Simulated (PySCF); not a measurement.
# Nuclear quadrupole coupling in Cu(AsMe3)(CN)

Cu(AsMe3)(CN), C₄H₉AsCuN (singlet state).
Cartesian coordinates in Å at the PBE0-D3(BJ)/def2-SVP level; atoms count from 1:
```xyz
16
C4H9AsCuN angstrom
Cu     0.0110   -0.0163   -2.2919
As    -0.0052   -0.0102    0.0107
C     -1.7409   -0.1732    0.8614
C      1.0025   -1.4152    0.8898
C      0.7081    1.5800    0.8618
H     -1.6385   -0.1716    1.9561
H     -2.2150   -1.1100    0.5374
H     -2.3777    0.6658    0.5489
H      0.6023   -2.3933    0.5891
H      2.0527   -1.3576    0.5730
H      0.9422   -1.3107    1.9826
H      1.7537    1.7181    0.5533
H      0.1301    2.4555    0.5346
H      0.6555    1.4921    1.9565
C      0.0322   -0.0043   -4.1661
N      0.0526    0.0169   -5.3308
```

Field gradients from the PBE0/pcSseg-1 (pcSseg-2 on Cu) density (PySCF, non-relativistic), principal values in atomic units, ordered |Vxx| ≤ |Vyy| ≤ |Vzz|:

| atom | Vxx | Vyy | Vzz |
| --- | --- | --- | --- |
| Cu1 | 0.6426 | 0.6442 | -1.2868 |
| As2 | 1.1384 | 1.1408 | -2.2792 |
| N16 | 0.5361 | 0.5361 | -1.0721 |

Problem. Find the asymmetry η = (Vxx − Vyy)/Vzz and the couplings χ = eQV/h (234.96 MHz × Q in barn × V in au), with Q(63Cu) = −0.22 b, Q(75As) = 0.314 b, Q(14N) = 0.02044 b.

Solution. 
| atom | environment | nucleus | η | χzz (MHz) | χxx (MHz) | χyy (MHz) |
| --- | --- | --- | --- | --- | --- | --- |
| Cu1 | copper bonded to As and C | 63Cu | 0.00 | 66.52 | -33.22 | -33.30 |
| As2 | arsenic bonded to 3 C and Cu | 75As | 0.00 | -168.2 | 84.0 | 84.2 |
| N16 | nitrogen bonded to C | 14N | 0.00 | -5.15 | 2.57 | 2.57 |

The gradient is axial or nearly so (η below 0.05) at Cu1, As2 and N16. 

Problem. What is Vzz at N16 in SI units (1 au = 9.71736 × 10²¹ V/m²)?

Solution. -1.0721 au = -10.418 × 10²¹ V/m².

Problem. And the gradient at the other heavy atoms, for which no coupling is worked out here?

Solution. 
| atom | environment | Vzz (au) | η |
| --- | --- | --- | --- |
| C3 | carbon bonded to As and 3 H | 0.131 | 0.00 |
| C4 | carbon bonded to As and 3 H | 0.131 | 0.01 |
| C5 | carbon bonded to As and 3 H | 0.130 | 0.00 |
| C15 | carbon bonded to Cu and N | -0.559 | 0.00 |

Geometry: PBE0-D3(BJ)/def2-SVP; no solvent, vibrations or thermal averaging. The calculation is non-relativistic, for arsenic too. The basis is small and wasn't made for field gradients, so the couplings can be 20 % off. Field gradients at transition-metal nuclei can change strongly with the functional.

The PBE0/pcSseg-1 Cu:pcSseg-2 NMR shielding run behind this (16 atoms in its input) took 73 s (wall time) on one thread of Arm Neoverse V2, with a peak memory of 1.3 GiB. The host was shared with other jobs.
